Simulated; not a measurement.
A set of 12 reactions (redistribution), with CCSD(T)/CBS values in kJ/mol:

```csv
reaction,ΔE
`O[SiH](O)N[SiH](Cl)Cl` + `C[SiH](F)S[SiH](O)O` → `O[SiH](O)S[SiH](O)O` + `C[SiH](F)N[SiH](Cl)Cl`,0.9
`BO[Si](C)(O)O` + `CO[SiH](C)O` → `C[SiH](O)O[Si](C)(O)O` + `BOC`,-32.8
`[OH][GaH][NH][InH2]` + `CO[SiH2]N` → `C[O][GaH][OH]` + `N[SiH2][NH][InH2]`,8.6
`N[SiH2]P` + `C[O][Ge][S]C` → `CO[SiH2]P` + `C[S][Ge][NH2]`,-30.5
`NB(S)Br` + `C=C([SiH3])[SiH2][SiH3]` → `NB(S)[SiH2][SiH3]` + `C=C([SiH3])Br`,131.5
`BN[SiH2]Cl` + `OCOC[SiH3]` → `BCOCO` + `[SiH3]N[SiH2]Cl`,56.5
`[F][GeH]([F])[Cl]` + `N[SiH](F)[SeH]` → `[F][Ge]([F])([Cl])[SeH]` + `N[SiH2]F`,7.3
`[SiH3][SiH2]OBCl` + `[SiH3][SiH3]` → `[SiH3][SiH2][SiH3]` + `[SiH3]OBCl`,-15.9
`[OH][AlH2]` + `BOB(F)S` → `B[O][AlH][OH]` + `FBS`,-43.6
`C=CB(N)[SiH2]F` + `BC(F)[SiH3]` → `BC(F)[SiH2]F` + `C=CB(N)[SiH3]`,-8.8
`P[SiH]1CS1` + `F[SiH2]F` → `F[SiH]1CS1` + `F[SiH2]P`,28.6
`[BH2][SnH2][SiH2][SiH3]` + `COB(O)O` → `[BH2][SnH2][SiH3]` + `COB(O)O[SiH3]`,-65.1
```

Calculated with an electronic-structure code (gas phase, PBE0-D4/def2-TZVP geometries, no zero-point term in ΔE). CCSD(T)/CBS adds triple-zeta CCSD(T) − MP2 to the extrapolated MP2 energy (def2 sets, frozen cores). This one scheme is used for every species. DFT in def2-TZVPP. B3LYP here is the variant with VWN-RPA as its local correlation; programs differ in this. def2 core potentials past Kr. For Br, Ga, Ge, In, Se, Sn outer-core shells are correlated without core-valence functions, which leaves a few kJ/mol of doubt a bond. Scalar relativity is left out up to krypton. Each species was taken in one conformer, which may not be the lowest. Close contacts that the SMILES don't draw, and that count in the energies: In···N 2.39 Å in `N[SiH2][NH][InH2]`.

(1) Give the mean, mean absolute and largest difference (level minus CCSD(T)/CBS, kJ/mol) for: PBE-D4, r2SCAN-D4, PBE0-D4, B3LYP-D4, ωB97X-V, B2PLYP, PBE, HF/def2-TZVPP, MP2/def2-TZVPP, CCSD(T)/def2-TZVPP, HF/def2-QZVPP, MP2/def2-QZVPP, HF/CBS(def2), MP2/CBS(def2). (Estimate.)

The largest T1 diagnostic in the set is 0.016, for `[OH][GaH][NH][InH2]` (customary mark 0.02).

CCSD(T)/CBS is a level of theory with its own doubt, and the functionals carry their triple-zeta basis error, so these figures describe this set and don't rank the functionals.

Answers

(1) The program gave:
| level | mean | mean absolute | largest |
| --- | --- | --- | --- |
| PBE-D4 | 2.1 | 6.3 | 22.5 |
| r2SCAN-D4 | 0.0 | 1.9 | -5.1 |
| PBE0-D4 | 1.7 | 3.5 | 16.4 |
| B3LYP-D4 | -0.1 | 2.9 | 6.9 |
| ωB97X-V | -0.1 | 1.7 | -5.1 |
| B2PLYP | -0.4 | 3.1 | 8.5 |
| PBE | 2.0 | 6.7 | 20.9 |
| HF/def2-TZVPP | -1.8 | 7.5 | -26.6 |
| MP2/def2-TZVPP | 0.0 | 2.3 | 5.5 |
| CCSD(T)/def2-TZVPP | 0.0 | 1.3 | -3.4 |
| HF/def2-QZVPP | -2.0 | 7.8 | -29.0 |
| MP2/def2-QZVPP | 0.0 | 2.4 | 6.9 |
| HF/CBS(def2) | -2.0 | 7.8 | -29.3 |
| MP2/CBS(def2) | 0.0 | 2.4 | 8.0 |

Wall times of runs on species here (5 to 18 atoms): PBE-D4/def2-TZVPP single point (48 runs), 0.55 to 15 s each on 2 to 4 threads, plus one NVIDIA H100 GPU for 9 of the runs; r2SCAN-D4/def2-TZVPP single point (48 runs), 1.1 to 18 s each on 2 to 4 threads, plus one NVIDIA H100 GPU for 9 of the runs; CCSD(T)/def2-QZVPP single point (8 runs), 11 s to 3.1 min each on 2 to 4 threads, plus one NVIDIA H100 GPU for 5 of the runs; PBE0-D4/def2-TZVP vibrational analysis (28 runs), 4.1 s to 4.5 min each on 2 to 4 threads, plus one NVIDIA H100 GPU for one of the runs. They ran on various AMD EPYC, Arm Neoverse and Intel Xeon processors (where recorded). Some hosts and some GPUs were shared, so the times are rough. The program was a development build.
